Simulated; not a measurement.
Question: Method: scalar-relativistic Kohn-Sham, exchange-only LDA, spin-polarised, spherical densities, finite nucleus; Fermi nuclear charge, rms radius of each element as measured or else 0.836 A^(1/3) + 0.57 fm; computed with a radial shooting solver on a logarithmic mesh with Libxc functionals. Response by self-consistent Sternheimer equations with the Hartree and adiabatic exchange-only LDA kernel, the relativistic mass of each level held fixed and spin-orbit coupling left out. Estimate the static dipole polarisabilities of Te6+ ([Kr] 4d10) and In3+ ([Kr] 4d10) and the C6 coefficients of the three pairs.

Answer: alpha = 1.365 and 3.625 bohr^3; C6 = 4.224 (Te6+-Te6+), 8.004 (Te6+-In3+), 16.14 (In3+-In3+) hartree bohr^6.

Time and hardware: of two timed runs behind this, the shorter needed 0.98 s of wall time and the longer 0.99 s, on one thread (processor not recorded).
